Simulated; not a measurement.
Question: All-electron calculation, scalar-relativistic Kohn-Sham, LB94 model potential, spin-unpolarised, spherical densities, finite nucleus; Fermi nuclear charge, rms radius of each element as measured or else 0.836 A^(1/3) + 0.57 fm. Program: a radial shooting solver on a logarithmic mesh with Libxc functionals. Response by self-consistent Sternheimer equations with the Hartree and adiabatic LDA kernel, the relativistic mass of each level held fixed and spin-orbit coupling left out. For heavy and open-shell atoms this level of theory can miss by tens of per cent. Rank Cr, Tc, Zr, Fe3+, Ra2+, N+, Cm+, Ag (NIST ground configurations) by static dipole polarisability, largest first.

Answer: Zr 91.51, Tc 57.37, Cm+ 53.02, Cr 51.65, Ag 31.28, Ra2+ 13.64, N+ 3.680, Fe3+ 1.900 bohr^3.

Time and hardware: 8 timed runs behind this needed 0.11 to 3.3 s of wall time each (median 0.47 s), on one thread (processor not recorded).
